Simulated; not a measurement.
# Molecular dynamics of Si12H5O

Input file:

```yaml
crystal:
  lattice:
    - [11.518769, 0.0, 0.0]
    - [3.83959, 6.650365, 0.0]
    - [0.0, 0.0, 19.868765]
  atoms:
    - { symbol: H, position: [0.1111111, 0.1666667, 0.0503303] }
    - { symbol: H, position: [0.4444444, 0.1666667, 0.0503303] }
    - { symbol: H, position: [0.7777778, 0.1666667, 0.0503303] }
    - { symbol: H, position: [0.1111111, 0.6666667, 0.0503303] }
    - { symbol: H, position: [0.4444444, 0.6666667, 0.0503303] }
    - { symbol: H, position: [0.7777778, 0.6666667, 0.0503303] }
    - { symbol: Si, position: [0.1111111, 0.1666667, 0.1258256] }
    - { symbol: Si, position: [0.4444444, 0.1666667, 0.1258256] }
    - { symbol: Si, position: [0.7777778, 0.1666667, 0.1258256] }
    - { symbol: Si, position: [0.1111111, 0.6666667, 0.1258256] }
    - { symbol: Si, position: [0.4444444, 0.6666667, 0.1258256] }
    - { symbol: Si, position: [0.7777778, 0.6666667, 0.1258256] }
    - { symbol: Si, position: [-0.1111111, 0.3333333, 0.1652721] }
    - { symbol: Si, position: [0.2222222, 0.3333333, 0.1652721] }
    - { symbol: Si, position: [0.5555556, 0.3333333, 0.1652721] }
    - { symbol: Si, position: [-0.1111111, 0.8333333, 0.1652721] }
    - { symbol: Si, position: [0.2222222, 0.8333333, 0.1652721] }
    - { symbol: Si, position: [0.5555556, 0.8333333, 0.1652721] }
    - { symbol: Si, position: [-0.1111111, 0.3333333, 0.2836116] }
    - { symbol: Si, position: [0.2222222, 0.3333333, 0.2836116] }
    - { symbol: Si, position: [0.5555556, 0.3333333, 0.2836116] }
    - { symbol: Si, position: [-0.1111111, 0.8333333, 0.2836116] }
    - { symbol: Si, position: [0.2222222, 0.8333333, 0.2836116] }
    - { symbol: Si, position: [0.5555556, 0.8333333, 0.2836116] }
    - { symbol: Si, position: [0.0, 0.0, 0.3230581] }
    - { symbol: Si, position: [0.3333333, 0.0, 0.3230581] }
    - { symbol: Si, position: [0.6666667, 0.0, 0.3230581] }
    - { symbol: Si, position: [0.0, 0.5, 0.3230581] }
    - { symbol: Si, position: [0.3333333, 0.5, 0.3230581] }
    - { symbol: Si, position: [0.6666667, 0.5, 0.3230581] }
    - { symbol: H, position: [0.6666667, 0.0, 0.3960369] }
    - { symbol: H, position: [0.0, 0.5, 0.3960369] }
    - { symbol: H, position: [0.3333333, 0.5, 0.3960369] }
    - { symbol: H, position: [0.6666667, 0.5, 0.3960369] }
    - { symbol: O, position: [0.8804547, 0.0136587, 0.4841612], spin: 1.0 }
    - { symbol: O, position: [0.8932714, 0.1751312, 0.4866777] }
magnetization:
  spin_polarized: true
basis:
  ecutwfc: 420.0
kpoints:
  mp_grid: { grid: [1, 2, 1] }
hamiltonian:
  xc: pbe
  dispersion: d3bj
  pseudopotentials: { kind: paw, paw: { folder: soft_1 } }
scf:
  occupations: { method: fermi_dirac, width: 0.02 }
  lower_state_search: "off"
md:
  timestep: 0.5
  n_steps: 140
  ensemble: nve
  initial_velocities: zero
  seed: 501792
  initial_site_velocities:
    - { site: 34, velocity: [0.009983, 0.0, -0.011898] }
    - { site: 35, velocity: [0.009983, 0.0, -0.011898] }
  constraints: [{ sites: [0, 1, 2, 3, 4, 5, 6, 7, 8, 9, 10, 11] }]
```

Launched with:

```bash
$ dft run input.yaml --threads 2 --pin off --max-ram 5120MiB --backend cpu --events-out ev --progress --plain --runs-dir out
```

It starts from an unrelaxed structure (largest force component 3.53 eV/Å).

Output, in part (step lines):

```
md step     0: t =     0.00 fs  T =   128.9 K  F+E_penalty+E_count = -16548.58403422 eV  E_kin = 0.399991 eV  conserved = -16548.18404370 eV  (37 SCF iters)
md step     1: t =     0.50 fs  T =   131.1 K  F+E_penalty+E_count = -16548.59081012 eV  E_kin = 0.406708 eV  conserved = -16548.18410223 eV  (10 SCF iters)
md step     2: t =     1.00 fs  T =   137.4 K  F+E_penalty+E_count = -16548.61064963 eV  E_kin = 0.426387 eV  conserved = -16548.18426284 eV  (11 SCF iters)
md step     3: t =     1.50 fs  T =   147.2 K  F+E_penalty+E_count = -16548.64101383 eV  E_kin = 0.456521 eV  conserved = -16548.18449260 eV  (11 SCF iters)
md step     4: t =     2.00 fs  T =   159.1 K  F+E_penalty+E_count = -16548.67825552 eV  E_kin = 0.493507 eV  conserved = -16548.18474824 eV  (11 SCF iters)
md step     5: t =     2.50 fs  T =   171.9 K  F+E_penalty+E_count = -16548.71829418 eV  E_kin = 0.533306 eV  conserved = -16548.18498805 eV  (13 SCF iters)
md step     6: t =     3.00 fs  T =   184.4 K  F+E_penalty+E_count = -16548.75727202 eV  E_kin = 0.572091 eV  conserved = -16548.18518103 eV  (13 SCF iters)
md step     7: t =     3.50 fs  T =   195.6 K  F+E_penalty+E_count = -16548.79204654 eV  E_kin = 0.606734 eV  conserved = -16548.18531303 eV  (13 SCF iters)
[... lines left out ...]
```

The steps, from the saved trajectory:

| time (fs) | T (K) | potential energy less start (eV) | conserved less start (meV/atom) |
| --- | --- | --- | --- |
| 0 | 129 | 0.000 | 0.00 |
| 2 | 159 | -0.094 | -0.02 |
| 4 | 205 | -0.236 | -0.04 |
| 6 | 217 | -0.274 | -0.04 |
| 8 | 196 | -0.210 | -0.03 |
| 10 | 165 | -0.112 | -0.02 |
| 12 | 161 | -0.101 | -0.02 |
| 14 | 188 | -0.183 | -0.03 |
| 16 | 210 | -0.253 | -0.03 |
| 18 | 221 | -0.287 | -0.04 |
| 20 | 200 | -0.222 | -0.03 |
| 22 | 157 | -0.087 | -0.01 |
| 24 | 143 | -0.045 | 0.00 |
| 26 | 181 | -0.162 | -0.02 |
| 28 | 230 | -0.315 | -0.04 |
| 30 | 236 | -0.334 | -0.04 |
| 32 | 209 | -0.248 | -0.02 |
| 34 | 191 | -0.194 | -0.02 |
| 36 | 198 | -0.216 | -0.02 |
| 38 | 225 | -0.298 | -0.03 |
| 40 | 254 | -0.389 | -0.03 |
| 42 | 273 | -0.449 | -0.03 |
| 44 | 268 | -0.431 | -0.04 |
| 46 | 235 | -0.331 | -0.02 |
| 48 | 229 | -0.311 | 0.00 |
| 50 | 278 | -0.463 | -0.03 |
| 52 | 329 | -0.623 | -0.03 |
| 54 | 358 | -0.712 | -0.02 |
| 56 | 383 | -0.788 | -0.02 |
| 58 | 406 | -0.861 | -0.03 |
| 60 | 411 | -0.877 | -0.03 |
| 62 | 406 | -0.859 | -0.01 |
| 64 | 429 | -0.932 | -0.02 |
| 66 | 471 | -1.061 | -0.04 |
| 68 | 469 | -1.056 | -0.04 |
| 70 | 432 | -0.941 | -0.02 |

All steps were run. The conserved energy stayed within 0.045 meV per atom of its start (net change -0.016 meV per atom), so the integration is sound. A run of 0.07 ps of so small a system gives no equilibrium averages. Limits of this set-up: coarse k mesh, thin slab, slab without dipole correction.

Mean squared displacements from the first frame to the last: H 0.00 Å², Si 0.00 Å², O 1.59 Å².

Last frame:

```xyz
36
Lattice="11.5188 0.0000 0.0000 3.8396 6.6504 0.0000 0.0000 0.0000 19.8688" Properties=species:S:1:pos:R:3
H 1.920 1.108 1.000
H 5.759 1.108 1.000
H 9.599 1.108 1.000
H 3.840 4.434 1.000
H 7.679 4.434 1.000
H 11.519 4.434 1.000
Si 1.920 1.108 2.500
Si 5.759 1.108 2.500
Si 9.599 1.108 2.500
Si 3.840 4.434 2.500
Si 7.679 4.434 2.500
Si 11.519 4.434 2.500
Si 0.000 2.217 3.277
Si 3.839 2.223 3.266
Si 7.678 2.219 3.255
Si 1.913 5.538 3.252
Si 5.752 5.542 3.273
Si 9.602 5.542 3.264
Si -0.006 2.231 5.612
Si 3.836 2.235 5.588
Si 7.680 2.213 5.580
Si 1.864 5.504 5.563
Si 5.778 5.504 5.604
Si 9.614 5.529 5.588
Si -0.047 -0.020 6.223
Si 3.849 0.007 6.237
Si 7.676 0.011 6.371
Si 1.924 3.318 6.389
Si 5.766 3.300 6.376
Si 9.581 3.321 6.375
H 7.691 -0.009 7.919
H 1.950 3.348 7.935
H 5.766 3.296 7.924
H 9.564 3.323 7.923
O 11.205 0.232 8.327
O 11.484 1.211 9.232
```

Run time: 52 min on 2 threads of Arm Neoverse V2, on a shared host, peak memory 2.2 GiB.
